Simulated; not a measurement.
All-electron atom: Fm in [Rn] 5f12 7s2 (the NIST ground configuration).

Method: Dirac Kohn-Sham, PBE, spin-unpolarised, spherical densities, point nucleus; open shells fill j = l - 1/2 first; computed with a radial shooting solver on a logarithmic mesh with Libxc functionals.

Energy parts (hartree):
total: -34923.2523
kinetic: 45298.7121
electron-nucleus: -92524.7622
Hartree: 12864.4380
exchange-correlation: -561.6403

Orbitals (lengths in bohr, moments of r in powers of bohr; r(max) is where P^2 peaks):
| orbital | occ. | eigenvalue (hartree) | <r^2> | r(max) | <1/r> |
|---|---|---|---|---|---|
| 1s1/2 | 2 | -5239.238 | 0.0002039 | 0.006885 | 145.0 |
| 2s1/2 | 2 | -1010.788 | 0.002964 | 0.04243 | 37.36 |
| 2p1/2 | 2 | -976.5401 | 0.002003 | 0.02950 | 37.16 |
| 2p3/2 | 4 | -761.3210 | 0.003160 | 0.03955 | 25.12 |
| 3s1/2 | 2 | -261.6388 | 0.01928 | 0.1205 | 13.41 |
| 3p1/2 | 2 | -246.2006 | 0.01718 | 0.1110 | 13.27 |
| 3p3/2 | 4 | -195.5228 | 0.02321 | 0.1307 | 10.07 |
| 3d3/2 | 4 | -172.1711 | 0.01723 | 0.09984 | 9.977 |
| 3d5/2 | 6 | -162.4554 | 0.01880 | 0.1049 | 9.396 |
| 4s1/2 | 2 | -69.71453 | 0.08791 | 0.2672 | 5.743 |
| 4p1/2 | 2 | -62.61658 | 0.08686 | 0.2626 | 5.618 |
| 4p3/2 | 4 | -48.85921 | 0.1126 | 0.2999 | 4.524 |
| 4d3/2 | 4 | -37.91927 | 0.1096 | 0.2864 | 4.351 |
| 4d5/2 | 6 | -35.48237 | 0.1174 | 0.2967 | 4.146 |
| 4f5/2 | 6 | -21.06651 | 0.1062 | 0.2476 | 3.908 |
| 4f7/2 | 8 | -20.38973 | 0.1098 | 0.2520 | 3.831 |
| 5s1/2 | 2 | -15.97122 | 0.3595 | 0.5436 | 2.604 |
| 5p1/2 | 2 | -13.05668 | 0.3836 | 0.5551 | 2.486 |
| 5p3/2 | 4 | -9.49696 | 0.4980 | 0.6293 | 2.066 |
| 5d3/2 | 4 | -5.29928 | 0.6026 | 0.6660 | 1.847 |
| 5d5/2 | 6 | -4.77437 | 0.6499 | 0.6892 | 1.764 |
| 5f5/2 | 6 | -0.21389 | 1.532 | 0.8179 | 1.227 |
| 5f7/2 | 6 | -0.14226 | 1.708 | 0.8358 | 1.181 |
| 6s1/2 | 2 | -2.19146 | 1.761 | 1.141 | 1.077 |
| 6p1/2 | 2 | -1.33282 | 2.223 | 1.238 | 0.9499 |
| 6p3/2 | 4 | -0.79618 | 3.272 | 1.462 | 0.7606 |
| 7s1/2 | 2 | -0.14932 | 16.92 | 3.198 | 0.3255 |

The highest occupied level is 5f7/2 at -3.871 eV. For comparison, the ionisation energy in NIST's Atomic Spectra Database is 6.5 eV (semi-empirical). In exact Kohn-Sham theory the highest level is minus the ionisation energy, but local and semilocal functionals leave it too shallow, through self-interaction and a potential that decays too fast; potentials with the right tail come closer.

Beside tabulated values, note that spin-unpolarised runs miss the spin-polarisation part of the exchange energy of open shells.

The calculation behind this took 0.25 s of wall time on one thread (processor not recorded).
